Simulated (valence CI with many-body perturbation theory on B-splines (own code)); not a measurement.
**Cf⁶⁷⁺: what the settings do**

Calculated by valence CI with perturbative core correlation (CI+MBPT): three valence electrons over a frozen Dirac-Fock core [Ar] 3d10, a basis of 6 s, 6 p, 5 d, 3 f, 1 g functions for each j, with the one-electron correlation potential Σ1, the two-electron term Σ2, the three-electron term Σ3, Breit, model QED; selected CI, second order for the rest, scaled by the run's own slope (own B-spline code, finite nucleus).

The last digits are not significant, and no measured levels were compared; by estimate large intervals hold to a few tenths of a per cent, small ones and those within an open d or f shell to about a per cent.

The reference run has the lowest level (4s^2 4p1/2) J=1/2 and an ionisation energy of 5194.12 eV. Its largest variational space holds 2920 state functions.

Levels are named by their leading jj configuration (3d3/2^4 stands for four electrons in 3d with j = 3/2), which in mixed levels can hold well under half, so a name can repeat and another be missing. Letters in brackets count levels of one name in rising energy.

Changed runs:
A. QED terms on → off
B. hole-hole ladder in Σ2 on → off; Breit term on → off; QED terms on → off
C. three-electron term on → off
D. correlating orbitals by l 3 3 3 2 1 → 2 2 1 1 0; natural orbitals for correlation on → off (bad on purpose)

Excitation energies of the reference run in cm⁻¹, and shifts in cm⁻¹:

| Level | Reference | A | B | C | D |
| --- | --- | --- | --- | --- | --- |
| (4s 4p1/2^2) J=1/2 | 1343300 | +31164 | +2874 | -73 | -141 |
| (4s^2 4p3/2) J=3/2 | 3608280 | -1189 | +37538 | -26 | -277 |
| (4s 4p1/2 4p3/2) J=3/2 [a] | 4776740 | +29717 | +40581 | -214 | -1047 |
| (4s 4p1/2 4p3/2) J=5/2 | 4884010 | +29647 | +42591 | -155 | -576 |
| (4s 4p1/2 4p3/2) J=3/2 [b] | 5022070 | +28823 | +41809 | -65 | -212 |
| (4s 4p1/2 4p3/2) J=1/2 | 5043570 | +29799 | +40761 | -62 | -200 |
| (4s^2 4d3/2) J=3/2 | 5639850 | +8321 | +50238 | -24 | +515 |
| (4s^2 4d5/2) J=5/2 | 6336870 | +5806 | +60766 | -43 | +291 |
| (4p1/2^2 4p3/2) J=3/2 | 6356530 | +59498 | +44715 | -166 | -688 |
| (4s 4p1/2 4d3/2) J=3/2 [a] | 6705140 | +38505 | +53063 | -275 | -876 |
| (4s 4p1/2 4d3/2) J=5/2 | 6807670 | +38196 | +54944 | -204 | -377 |
| (4s 4p1/2 4d3/2) J=1/2 | 6964280 | +38200 | +52884 | -76 | +290 |
| Ionisation energy (eV) | 5194.12 | +0.63 | +10.12 | +0.06 | -0.21 |

Cost: 5 timed runs behind this took 17 to 22 s of wall time each (median 21 s), on one thread of Intel Xeon Platinum 8375C (Ice Lake). The hosts were shared, so the times are rough.
